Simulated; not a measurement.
All-electron atom: the mendelevium ion Md2+ in [Rn] 5f12 7p1 (not the ground configuration).

Calculated with a radial shooting solver on a logarithmic mesh with Libxc functionals: scalar-relativistic Kohn-Sham, LDA (Slater exchange, Perdew-Wang correlation), spin-polarised, spherical densities, finite nucleus; open shells are filled with parallel spins first (spin-orbit coupling, left out, can overturn this in heavy ions); Fermi nuclear charge, rms radius 5.89 fm (estimated from 0.836 A^(1/3) + 0.57 fm).

Energy parts (eV):
part                       energy
total                  -968459.39
kinetic                1189450.29
electron-nucleus      -2496763.02
Hartree                 353636.09
exchange-correlation    -14782.75

Orbitals (lengths in bohr, moments of r in powers of bohr; <r^-3> diverges for s and p1/2):
orbital  occ.  eigenvalue (eV)  <r^-3>
1s up       1        -146128.7       -
1s down     1        -146128.7       -
2s up       1        -28374.42       -
2s down     1        -28374.39       -
2p up       3        -22716.57   71400
2p down     3        -22716.55   71400
3s up       1        -7387.345       -
3s down     1        -7387.041       -
3p up       3        -5849.500   17970
3p down     3        -5849.180   17970
3d up       5        -4700.928    1816
3d down     5        -4700.664    1817
4s up       1        -1995.113       -
4s down     1        -1994.886       -
4p up       3        -1494.674    4964
4p down     3        -1494.463    4964
4d up       5        -1057.357   465.4
4d down     5        -1057.123   465.4
4f up       7        -617.6293   107.7
4f down     7        -617.3095   107.7
5s up       1        -478.6257       -
5s down     1        -477.7141       -
5p up       3        -316.9753    1302
5p down     3        -315.8693    1304
5d up       5        -166.2039   102.8
5d down     5        -164.9729   103.0
5f up       7         -29.2305   12.98
5f down     5         -28.0577   12.90
6s up       1         -85.1337       -
6s down     1         -84.0988       -
6p up       3         -47.2648   202.1
6p down     3         -46.4996   199.6
7p up       1         -12.9098   26.78
7p down     0         -11.9946   26.45

The highest occupied level is 7p up at -12.910 eV. The density falls to 0.001 e/bohr^3 at r = 4.56 bohr. Summed over all electrons, <r^2> = 65.07 bohr^2, which gives a Langevin (diamagnetic) susceptibility term of -51.5 x 10^-6 cm^3/mol. Spin moment in Bohr magnetons: 3. The spin density at the nucleus is -9.04 e/bohr^3 (1s -0.36, 2s -2.21, 3s -9.53, 4s 6.75, 5s -31.14, 6s 27.45).

Timing: the calculation behind this took 0.34 s on one thread (processor not recorded).
